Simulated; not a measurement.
Someone proposes this structure and relaxes it. Disiloxane (intended: SMILES [SiH3]O[SiH3]), torsions set: Si1-O2-Si3-H7 = 0 deg, H4-Si1-O2-Si3 = 60 deg.

```xyz
9

Si     1.5683     0.0313     0.3269
O     -0.0073     0.2518     0.0269
Si    -1.5707    -0.0025    -0.3135
H      2.0907    -0.6082    -0.8776
H      2.1646     1.3441     0.5650
H      1.6798    -0.8270     1.5058
H     -1.7626    -1.4410    -0.4825
H     -1.7993     0.7396    -1.5505
H     -2.3634     0.5122     0.7997
```
Charge 0, spin multiplicity 1.

Level of theory: PBE/def2-TZVP, restricted.

After 12 energy evaluations the energy has fallen by 3.89 kcal/mol and the intended bonds are there. The end point (C1, close to Cs): first-order saddle, 54i cm⁻¹. The set torsions now read 3, 58°. The lowest imaginary mode moves mainly H8, H9, H7, H4, H6.
Followed downhill from there, the structure relaxes by a further 0.19 kcal/mol and now the bonds are those of the previous point (now against before: another conformation, H–Si–O–Si torsions 58/63/177/178° against 3/58/62/118/123/178°). The end point (Cs): minimum. The set torsions now read -58, 58°.

Final geometry:
```xyz
9

Si     1.5280     0.0525     0.3677
O      0.0406     0.5137    -0.1846
Si    -1.5239     0.0217    -0.3851
H      1.9892    -1.1792    -0.3458
H      2.4787     1.1717     0.1052
H      1.4734    -0.2283     1.8363
H     -1.5767    -1.2192    -1.2196
H     -2.2630     1.1209    -1.0712
H     -2.1554    -0.2581     0.9421
```

Bonds are judged by distance (1.2 times the sum of covalent radii, 1.32 for bridging hydrogen, 1.5 where pieces are held stiffly; atoms across a flat four-ring of two O, N, S or halogen bridges, and doubly bridged s-block atoms, are not joined).
